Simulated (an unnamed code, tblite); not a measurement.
Cost and result up the ladder for Me2Al(BH4) (C₂H₁₀AlB) (14 atoms). Total charge 0; singlet. Geometry: r2SCAN-D4/def2-SVP.

```xyz
14

Al    0.132    0.035    0.118
C     1.359   -1.427    0.503
C     0.177    1.829    0.873
H    -0.304    0.075   -1.600
B    -1.469   -0.385   -1.317
H    -1.533   -0.552   -0.046
H     1.128   -2.337   -0.075
H     2.404   -1.149    0.281
H     1.335   -1.701    1.573
H     1.124    2.344    0.633
H    -0.646    2.464    0.506
H     0.111    1.807    1.975
H    -2.268    0.476   -1.601
H    -1.550   -1.479   -1.823
```

The unnamed code on 4 threads of Arm Neoverse V2 on a shared host; xTB runs through tblite. Times are rough, summed over both states, and most runs start from the orbitals of an earlier one. PBE0-D4/def2-TZVP serves as the yardstick here, not as an exact answer. The other state is a doublet.

The xTB rows come from tblite.

Raw xTB energies of ions are shifted by several eV.

| level | functions | wall time |
| --- | --- | --- |
| GFN2-xTB | 31 | – |
| GFN1-xTB | 41 | – |
| PBE-D4/def2-TZVP | 190 | 4 s |
| PBE0-D4/def2-TZVP (with forces) | 190 | 6.8 s |
| r2SCAN-D4/def2-TZVP | 190 | 9.5 s |

Q: Estimate what each level gives for the vertical IE (eV).

A: 
```json
{"level": "GFN2-xTB", "vertical IE (eV)": "12.92", "difference from PBE0-D4/def2-TZVP (eV)": "2.87"}
{"level": "GFN1-xTB", "vertical IE (eV)": "14.07", "difference from PBE0-D4/def2-TZVP (eV)": "4.02"}
{"level": "PBE-D4/def2-TZVP", "vertical IE (eV)": "9.67", "difference from PBE0-D4/def2-TZVP (eV)": "-0.38"}
{"level": "PBE0-D4/def2-TZVP (with forces)", "vertical IE (eV)": "10.05", "difference from PBE0-D4/def2-TZVP (eV)": "0.00"}
{"level": "r2SCAN-D4/def2-TZVP", "vertical IE (eV)": "9.81", "difference from PBE0-D4/def2-TZVP (eV)": "-0.24"}
```
